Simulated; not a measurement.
`C[N]([GaH2])CF` + acetaldehyde → `C[C](=O)[GaH2]` + `CNCF` at 700 K and 1 bar (formal exchange of groups at a Ga–N bond).

Gas-phase electronic energies from the program, PBE0-D4/def2-TZVP geometries. CCSD(T)/CBS is the MP2 limit (def2-TZVPP, def2-QZVPP) plus CCSD(T) − MP2 in def2-TZVPP, frozen cores. This one scheme is used for every species. For Ga outer-core shells are correlated without core-valence functions, which leaves a few kJ/mol of doubt a bond. Scalar relativity is left out up to krypton. One conformer a species, not always the lowest.

```csv
species,CCSD(T)/CBS energy (Eh),H − E (kJ/mol),S (J/(mol·K))
`C[N]([GaH2])CF`,-2158.74387,315.2,476.1
`CC=O`,-153.66816,189.2,324.9
`C[C](=O)[GaH2]`,-2078.18620,222.3,436.3
`CNCF`,-234.19797,284.7,380.4
```

H − E and S are ideal-gas, rigid-rotor, harmonic terms from PBE0-D4/def2-TZVP, for one conformer and one mirror image of each species. 1 Eh = 2625.50 kJ/mol, R = 8.31446 J/(mol·K).

Q: By hand: ΔE, ΔH, ΔS and ΔG.

A: ΔE = (-2078.18620) + (-234.19797) − (-2158.74387) − (-153.66816) = 0.02786 Eh = 73.1 kJ/mol. Δ(H − E) = 222.3 + 284.7 − 315.2 − 189.2 = 2.6, so ΔH = 75.7 kJ/mol. ΔS = 436.3 + 380.4 − 476.1 − 324.9 = 15.7 J/(mol·K). ΔG = 75.7 − 700 × (15.7)/1000 = 64.7 kJ/mol.

Q: By hand: the equilibrium constant, and the temperature at which ΔG would vanish if ΔH and ΔS stayed fixed.

A: log₁₀ K = −ΔG/(RT ln 10) = -4.8. ΔG = 0 at ΔH/ΔS = 4822 K, far beyond where these terms or the molecules hold.

ΔH outweighs TΔS. A doubt of 5 kJ/mol in ΔE shifts log₁₀ K by 0.4 here. Other conformers and mirror images would add mixing entropy, several J/(mol·K) or more a flexible species. These are equilibria of isolated gas molecules and say nothing of rates. Largest T1 diagnostic: 0.017 (customary marks: 0.02 for closed shells, 0.045 for open ones).

Wall-clock times of runs on species here (7 to 12 atoms): PBE0-D4/def2-TZVPP single point (4 runs), 0.75 to 3.8 s each; MP2/def2-QZVPP single point (3 runs), 19 to 27 s each; PBE0-D4/def2-TZVP relaxation (4 runs), 12 s to 1.7 min each; CCSD(T)/def2-TZVPP single point (4 runs), 8.5 s to 3.5 min each; PBE0-D4/def2-TZVP vibrational analysis (4 runs), 21 s to 2.8 min each. They ran on 2 to 4 threads of various AMD EPYC, Arm Neoverse and Intel Xeon processors. The hosts were shared, and the program was a development build.
